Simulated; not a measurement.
A geometry optimisation was started from the structure below. TiCl3 (intended: SMILES [Cl][Ti]([Cl])[Cl]), positions of Ti1 and Cl4 exchanged.

```xyz
4

Ti    -1.1948     1.2310    -1.2216
Cl     2.0429    -0.2570    -0.4420
Cl    -0.8456    -0.9596     1.6744
Cl    -0.0025    -0.0144    -0.0108
```
Charge 0, spin multiplicity 2.

Task: Describe the outcome of relaxing it with PBE0/def2-TZVP, unrestricted.

Result: After 22 energy evaluations the energy has fallen by 1013.9 kJ/mol and the intended bonds are there. Against the start: No longer counted as bonds: Cl2–Cl4 (2.10 → 3.79 Å), Cl3–Cl4 (2.11 → 3.79 Å). Newly counted as bonds: Ti1–Cl2 (3.65 → 2.19 Å), Ti1–Cl3 (3.65 → 2.19 Å). The end point (D3h): minimum.

Final geometry:
Distances (Å): Ti1–Cl2 2.190, Ti1–Cl3 2.190, Ti1–Cl4 2.190; angles (°): Cl2–Ti1–Cl3 120.0, Cl2–Ti1–Cl4 120.0, Cl3–Ti1–Cl4 120.0.

At the end point <S²> = 0.76. The multiplicity was held at 2; other spin states were not compared, and one may lie lower. Bonds are judged by distance (1.2 times the sum of covalent radii, 1.32 for bridging hydrogen, 1.5 where pieces are held stiffly; atoms across a flat four-ring of two O, N, S or halogen bridges, and doubly bridged s-block atoms, are not joined).
